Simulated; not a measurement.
No+, 101 electrons, occupied as [Rn] 5f14 7s1 (the NIST ground configuration). All-electron calculation, scalar-relativistic Kohn-Sham, PBE, spin-polarised, spherical densities, finite nucleus; open shells are filled with parallel spins first (spin-orbit coupling, left out, can overturn this in heavy ions); Fermi nuclear charge, rms radius 5.9 fm (estimated from 0.836 A^(1/3) + 0.57 fm); hard spherical wall at 2.5 bohr. Program: a radial shooting solver on a logarithmic mesh with Libxc functionals.

Unscreened Slater integrals over Kohn-Sham orbitals (cm^-1). They are taken over the spin-up orbitals. Empty in this configuration: 6d.

integral,value
"F0(7s,7s)",124680
"F0(7s,5f)",146480
"G3(7s,5f)",19530
"F0(7s,6p)",131050
"G1(7s,6p)",22223
"F0(7s,6s)",138420
"G0(7s,6s)",13378
"F0(7s,6d)",125540
"G2(7s,6d)",35784
"F0(5f,5f)",197970
"F2(5f,5f)",99212
"F4(5f,5f)",64894
"F6(5f,5f)",47662
"F0(5f,6p)",158790
"F2(5f,6p)",71868
"G2(5f,6p)",45531
"G4(5f,6p)",34553
"F0(5f,6s)",176560
"G3(5f,6s)",55208
"F0(5f,6d)",146300
"F2(5f,6d)",60063
"F4(5f,6d)",35029
"G1(5f,6d)",31310
"G3(5f,6d)",27152
"G5(5f,6d)",21691
"F0(6p,6p)",142320
"F2(6p,6p)",81889
"F0(6p,6s)",151340
"G1(6p,6s)",96845
"F0(6p,6d)",134370
"F2(6p,6d)",76046
"G1(6p,6d)",88089
"G3(6p,6d)",59023
"F0(6s,6s)",164570
"F0(6s,6d)",140650
"G2(6s,6d)",51544
"F0(6d,6d)",128700
"F2(6d,6d)",75859
"F4(6d,6d)",54770

Run time: the calculation behind this took 0.35 s of wall time on one thread (processor not recorded).
